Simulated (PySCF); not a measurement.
This sextet lies 1.03 eV below the relaxed quartet at the level B3LYP-D3(BJ)/def2-TZVP // PBE-D3(BJ)/def2-SVP (PySCF).

Cartesian coordinates (Å):
```xyz
13

Mn     0.0000     0.0000     0.0000
C      1.5666     0.1371    -1.9448
N      1.9343    -0.3737    -0.7714
N      0.3094     0.5704    -2.0137
H      2.2658     0.1985    -2.8127
H      2.8963    -0.7101    -0.7032
H      0.0128     0.9652    -2.9079
C     -1.5665    -0.1373     1.9448
N     -1.4549    -1.1190     1.0523
N     -0.7889     0.9226     1.7328
H     -2.2658    -0.1985     2.8127
H     -2.0455    -1.9389     1.2017
H     -0.8637     1.6842     2.4093
```
Charge 0, spin multiplicity 6.

### Question
Predict the dipole moment, highest occupied spin orbital and charge on the central atom (meta-Löwdin) from PySCF with TPSSh-D3(BJ)/def2-TZVP // PBE-D3(BJ)/def2-SVP.

### Answer

```json
{
  "dipole_moment": "0.00 D",
  "highest_occupied_spin_orbital": "-5.26 eV",
  "charge on the central atom (meta-Löwdin)": "1.17 e"
}
```
